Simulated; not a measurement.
Relaxation of CH6AlN (intended: SMILES [CH3][AlH][NH2]; force-field geometry of the drawing; pre-relaxed with B3LYP (VWN5)/def2-TZVP). Method: frozen-core MP2/def2-TZVP, restricted.

Input:
```yaml
crystal:
  periodic: [false, false, false]
  atoms:
    - { symbol: C, position_ang: [-1.393911, 0.4487, -0.275381] }
    - { symbol: Al, position_ang: [0.149006, -0.401659, 0.574989] }
    - { symbol: N, position_ang: [1.765675, -0.249359, -0.143054] }
    - { symbol: H, position_ang: [-2.159616, -0.29094, -0.530039] }
    - { symbol: H, position_ang: [-1.870284, 1.164739, 0.401901] }
    - { symbol: H, position_ang: [-1.133603, 0.983947, -1.191763] }
    - { symbol: H, position_ang: [0.052644, -1.249274, 1.908012] }
    - { symbol: H, position_ang: [1.988253, 0.254268, -0.988161] }
    - { symbol: H, position_ang: [2.601837, -0.660422, 0.243596] }
basis:
  gaussian: { orbitals: def2-TZVP }
correlation:
  method: mp2
scf:
  omitted_lower_state_checks: [cluster_reference, increment]
magnetization:
  spin_polarized: false
relax:
  f_tol: 0.004
  max_steps: 150
  escape_saddle: false
```

Output:

```
[...]
these checks for a lower state are left out or cut short: cluster_reference, increment
integrals: 0.11 GiB planned
1022 factors; integrals over basis functions are off by at most 3.3e-4 eV
mean field: 0.33 GiB planned
mean field evaluation 1: about -9188.2476 eV, gradient 4.3e1 eV
mean field evaluation 2: about -9188.2484 eV, gradient 4.3e1 eV
mean field evaluation 4: about -9192.3483 eV, gradient 3.2e0 eV
mean field evaluation 8: about -9192.3904 eV, gradient 2.2e-4 eV
mean field -9192.39036482 eV, -337.8141150812 hartree, gradient 8.3e-7 eV, S^2 0.000000; 0 other end points of the search recorded, 0 dependent functions left out
7 core orbitals not correlated
reference -9192.39036482 eV, -337.8141150812 hartree; 9, 9 occupied and 119, 119 virtual orbitals, 1022 factors
densities: 0.46 GiB planned
second order -12.64316662 eV of doubles, -0.00000000 eV of singles
the calculation of the forces begins
relax step   1: F+E_penalty+E_count = -9205.03353144 eV  Δ(F+E_penalty+E_count) = +0.000e0 eV  max|allowed force component| = 4.271e-2 eV/Å  Δτ_max = 0.0000 Å  (39 SCF iters, accepted)
these checks for a lower state are left out or cut short: starts, cluster_reference, orbital_swaps, neighbouring_geometries, increment
integrals: 0.11 GiB planned
1022 factors; integrals over basis functions are off by at most 3.3e-4 eV
mean field: 0.33 GiB planned
mean field evaluation 16: about -9192.3902 eV, gradient 1.1e-4 eV
mean field -9192.39015061 eV, -337.8141072089 hartree, gradient 7.3e-7 eV, S^2 0.000000; 0 other end points of the search recorded, 0 dependent functions left out
7 core orbitals not correlated
reference -9192.39015061 eV, -337.8141072089 hartree; 9, 9 occupied and 119, 119 virtual orbitals, 1022 factors
densities: 0.46 GiB planned
second order -12.64353738 eV of doubles, -0.00000000 eV of singles
the calculation of the forces begins
relax step   2: F+E_penalty+E_count = -9205.03368799 eV  Δ(F+E_penalty+E_count) = -1.565e-4 eV  max|allowed force component| = 1.829e-2 eV/Å  Δτ_max = 0.0046 Å  (28 SCF iters, accepted)
these checks for a lower state are left out or cut short: starts, cluster_reference, orbital_swaps, neighbouring_geometries, increment
integrals: 0.11 GiB planned
1022 factors; integrals over basis functions are off by at most 3.3e-4 eV
mean field: 0.33 GiB planned
mean field -9192.38991170 eV, -337.8140984294 hartree, gradient 1.5e-6 eV, S^2 0.000000; 0 other end points of the search recorded, 0 dependent functions left out
7 core orbitals not correlated
reference -9192.38991170 eV, -337.8140984294 hartree; 9, 9 occupied and 119, 119 virtual orbitals, 1022 factors
densities: 0.46 GiB planned
second order -12.64379882 eV of doubles, -0.00000000 eV of singles
the calculation of the forces begins
relax step   3: F+E_penalty+E_count = -9205.03371052 eV  Δ(F+E_penalty+E_count) = -2.254e-5 eV  max|allowed force component| = 9.170e-3 eV/Å  Δτ_max = 0.0029 Å  (28 SCF iters, accepted)
these checks for a lower state are left out or cut short: starts, cluster_reference, orbital_swaps, neighbouring_geometries, increment
integrals: 0.11 GiB planned
1022 factors; integrals over basis functions are off by at most 3.3e-4 eV
mean field: 0.33 GiB planned
mean field evaluation 32: about -9192.3898 eV, gradient 1.2e-5 eV
mean field -9192.38984694 eV, -337.8140960496 hartree, gradient 2.0e-6 eV, S^2 0.000000; 0 other end points of the search recorded, 0 dependent functions left out
7 core orbitals not correlated
reference -9192.38984694 eV, -337.8140960496 hartree; 9, 9 occupied and 119, 119 virtual orbitals, 1022 factors
densities: 0.46 GiB planned
second order -12.64386990 eV of doubles, -0.00000000 eV of singles
the calculation of the forces begins
relax step   4: F+E_penalty+E_count = -9205.03371684 eV  Δ(F+E_penalty+E_count) = -6.320e-6 eV  max|allowed force component| = 5.394e-3 eV/Å  Δτ_max = 0.0013 Å  (27 SCF iters, accepted)
these checks for a lower state are left out or cut short: starts, cluster_reference, orbital_swaps, neighbouring_geometries, increment
integrals: 0.11 GiB planned
1022 factors; integrals over basis functions are off by at most 3.3e-4 eV
mean field: 0.33 GiB planned
mean field -9192.38983728 eV, -337.8140956944 hartree, gradient 1.0e-6 eV, S^2 0.000000; 0 other end points of the search recorded, 0 dependent functions left out
7 core orbitals not correlated
reference -9192.38983728 eV, -337.8140956944 hartree; 9, 9 occupied and 119, 119 virtual orbitals, 1022 factors
densities: 0.46 GiB planned
second order -12.64388458 eV of doubles, -0.00000000 eV of singles
the calculation of the forces begins
relax step   5: F+E_penalty+E_count = -9205.03372186 eV  Δ(F+E_penalty+E_count) = -5.011e-6 eV  max|allowed force component| = 4.287e-3 eV/Å  Δτ_max = 0.0017 Å  (26 SCF iters, accepted)
these checks for a lower state are left out or cut short: starts, cluster_reference, orbital_swaps, neighbouring_geometries, increment
integrals: 0.11 GiB planned
1022 factors; integrals over basis functions are off by at most 3.3e-4 eV
mean field: 0.33 GiB planned
mean field -9192.38990758 eV, -337.8140982781 hartree, gradient 2.8e-6 eV, S^2 0.000000; 0 other end points of the search recorded, 0 dependent functions left out
7 core orbitals not correlated
reference -9192.38990758 eV, -337.8140982781 hartree; 9, 9 occupied and 119, 119 virtual orbitals, 1022 factors
densities: 0.46 GiB planned
second order -12.64381645 eV of doubles, -0.00000000 eV of singles
the calculation of the forces begins
relax step   6: F+E_penalty+E_count = -9205.03372404 eV  Δ(F+E_penalty+E_count) = -2.181e-6 eV  max|allowed force component| = 3.451e-4 eV/Å  Δτ_max = 0.0011 Å  (26 SCF iters, accepted)
these checks for a lower state are left out or cut short: cluster_reference, increment
integrals: 0.11 GiB planned
1022 factors; integrals over basis functions are off by at most 3.3e-4 eV
mean field: 0.33 GiB planned
mean field evaluation 64: about -9192.3899 eV, gradient 2.2e-4 eV
mean field -9192.38990758 eV, -337.8140982781 hartree, gradient 2.8e-6 eV, S^2 0.000000; 1 other end points of the search recorded, 0 dependent functions left out
7 core orbitals not correlated
reference -9192.38990758 eV, -337.8140982781 hartree; 9, 9 occupied and 119, 119 virtual orbitals, 1022 factors
densities: 0.46 GiB planned
second order -12.64381645 eV of doubles, -0.00000000 eV of singles
the calculation of the forces begins
Total energy: -9205.03372404 eV, -338.2787499624 hartree
Atom 0 at    -1.391026     0.447646    -0.274647 Å, force     0.000123     0.000031    -0.000078 eV/Å
Atom 1 at     0.148066    -0.404781     0.579920 Å, force    -0.000215    -0.000072     0.000135 eV/Å
Atom 2 at     1.763674    -0.249072    -0.143529 Å, force     0.000090    -0.000028    -0.000033 eV/Å
Atom 3 at    -2.156511    -0.289617    -0.533288 Å, force     0.000167    -0.000015     0.000025 eV/Å
Atom 4 at    -1.869185     1.163877     0.399781 Å, force     0.000071    -0.000140     0.000014 eV/Å
Atom 5 at    -1.125445     0.982164    -1.188857 Å, force    -0.000182     0.000203    -0.000093 eV/Å
Atom 6 at     0.048004    -1.248843     1.912489 Å, force    -0.000051     0.000093    -0.000023 eV/Å
Atom 7 at     1.978775     0.257316    -0.989363 Å, force    -0.000345     0.000084    -0.000118 eV/Å
Atom 8 at     2.603650    -0.658690     0.237594 Å, force     0.000343    -0.000156     0.000172 eV/Å
Dipole moment:     0.135605     0.076670    -0.158865 e Å
Checks for a lower state left out: cluster_reference, increment
```

Vibrations at the relaxed geometry, end of the output:

```
Atom 1 at     0.148066    -0.404781     0.579920 Å, force    -0.000215    -0.000072     0.000135 eV/Å
Atom 2 at     1.763674    -0.249072    -0.143529 Å, force     0.000088    -0.000028    -0.000033 eV/Å
Atom 3 at    -2.156511    -0.289617    -0.533288 Å, force     0.000165    -0.000017     0.000024 eV/Å
Atom 4 at    -1.869185     1.163877     0.399781 Å, force     0.000071    -0.000141     0.000014 eV/Å
Atom 5 at    -1.125445     0.982164    -1.188857 Å, force    -0.000181     0.000203    -0.000095 eV/Å
Atom 6 at     0.048004    -1.248843     1.912489 Å, force    -0.000051     0.000093    -0.000023 eV/Å
Atom 7 at     1.978775     0.257316    -0.989363 Å, force    -0.000345     0.000085    -0.000119 eV/Å
Atom 8 at     2.603650    -0.658690     0.237594 Å, force     0.000344    -0.000157     0.000172 eV/Å
Dipole moment:     0.135605     0.076669    -0.158865 e Å
Vibrations: 59.63 184.89 342.40 431.25 513.94 523.18 609.65 676.72 727.09 749.11 844.92 1240.47 1467.77 1469.79 1576.21 1972.47 3054.01 3139.29 3157.17 3582.94 3684.18 cm⁻¹, zero-point energy 1.860201 eV
Checks for a lower state left out: cluster_reference, increment
```

Outcome: the intended bonds are there; minimum. Bonds are judged by distance (1.2 times the sum of covalent radii, 1.32 for bridging hydrogen, 1.5 where pieces are held stiffly; atoms across a flat four-ring of two O, N, S or halogen bridges, and doubly bridged s-block atoms, are not joined).
